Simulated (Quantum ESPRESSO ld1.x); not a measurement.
Values are calculated unless marked as measured or tabulated.
Spin polarisation of the 5f8 shell in the berkelium ion Bk3+. Start: [Rn] 5f(up 4, down 4); electrons of 5f are moved from spin down to spin up, other shells keep equal spins. Code: ld1.x of Quantum ESPRESSO 7.5. Model: scalar-relativistic Kohn-Sham, LDA (Slater exchange, Perdew-Wang correlation), spin-polarised, spherical densities, point nucleus.

| moment (Bohr magnetons) | E - E(0) (eV) | e(5f up) (eV) | e(5f down) (eV) | 6p down minus up (eV) |
|---|---|---|---|---|
| 0 | 0.000 | -32.055 | -32.055 | 0.000 |
| 1 | -0.137 | -32.321 | -31.772 | 0.372 |
| 2 | -0.549 | -32.569 | -31.470 | 0.744 |
| 3 | -1.236 | -32.800 | -31.151 | 1.118 |
| 4 | -2.199 | -33.013 | -30.812 | 1.494 |
| 5 | -3.438 | -33.209 | -30.454 | 1.873 |
| 6 | -4.954 | -33.386 | -30.076 | 2.255 |

At moment 6 the spin-polarisation energy is -4.954 eV and the 5f exchange splitting 3.310 eV, that is 0.552 eV per Bohr magneton; E = -I m^2/4 would give I = 0.550 eV.

Cost: 7 timed runs behind this took 0.92 to 1.1 s of wall time each (median 0.96 s), on one thread of Intel Xeon at 2.6 GHz. The hosts were shared with other jobs.
